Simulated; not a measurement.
Results of a calculation; reference values are marked as such.
Ionisation of neutral astatine, [Hg] 6p5, to At+, [Hg] 6p4, under several functionals. Scalar-relativistic Kohn-Sham, spin-polarised, spherical densities, finite nucleus; open shells are filled with parallel spins first (spin-orbit coupling, left out, can overturn this in heavy ions); a radial shooting solver on a logarithmic mesh with Libxc functionals.

functional,E(At) (hartree),Exc (hartree),IE (eV),-e(HOMO) (eV),<r> HOMO (bohr),IE error (eV)
RPBE,-22860.5537,-411.6512,9.857,6.287,2.650,+0.539
exchange-only B88,-22856.4346,-407.4570,8.940,5.426,2.687,-0.378
B86b exchange with PBE correlation,-22861.4661,-412.5521,9.974,6.372,2.645,+0.657
MS2 meta-GGA,-22859.4312,-409.6203,9.911,6.347,2.643,+0.594
AM05,-22848.5137,-399.6784,9.943,6.338,2.639,+0.625
"LDA (Slater exchange, VWN5 correlation)",-22848.0396,-399.1929,10.255,6.594,2.639,+0.938
OLYP,-22867.6983,-419.0579,9.677,6.123,2.647,+0.359
PBEsol,-22854.0182,-405.1324,9.991,6.388,2.638,+0.674
"LDA (Slater exchange, Perdew-Zunger correlation)",-22848.0147,-399.1678,10.293,6.619,2.639,+0.976
PBE,-22859.9425,-411.0332,9.950,6.354,2.646,+0.633
exchange-only LDA,-22839.0565,-390.1227,8.899,5.373,2.679,-0.419

NIST Atomic Spectra Database: 9.318 eV (measured). Closest: OLYP. The Delta-SCF values span 1.39 eV, the total energies 28.64 hartree. The highest occupied level is 6p. Open shells are spherical and high-spin; term and fine-structure splittings are not resolved. Spin-orbit splitting is averaged out at the scalar-relativistic level.

Timing: 22 timed runs behind this needed 0.26 to 0.33 s of wall time each (median 0.32 s), on one thread (processor not recorded).
